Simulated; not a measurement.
Values are calculated unless marked as measured or tabulated.
Spin polarisation of the 7p1 shell in Lr. Start: [Rn] 5f14 7s2 7p(up 0.5, down 0.5); electrons of 7p are moved from spin down to spin up, other shells keep equal spins. Level of theory: non-relativistic Kohn-Sham, r2SCAN, spin-polarised, spherical densities, point nucleus; meta-GGA in the generalised Kohn-Sham scheme (a radial shooting solver on a logarithmic mesh with Libxc functionals).

moment (Bohr magnetons),E - E(0) (eV),e(7p up) (eV),e(7p down) (eV),7s down minus up (eV)
0,0.000,-2.312,-2.312,0.000
0.25,-0.011,-2.391,-2.221,0.128
0.5,-0.043,-2.461,-2.115,0.258
0.75,-0.098,-2.522,-1.988,0.393
1,-0.177,-2.578,-1.867,0.539

At moment 1 the spin-polarisation energy is -0.177 eV and the 7p exchange splitting 0.711 eV, that is 0.711 eV per Bohr magneton; E = -I m^2/4 would give I = 0.707 eV.

Timing: 5 timed runs behind this took 0.33 to 0.37 s of wall time each (median 0.35 s), on one thread (processor not recorded).
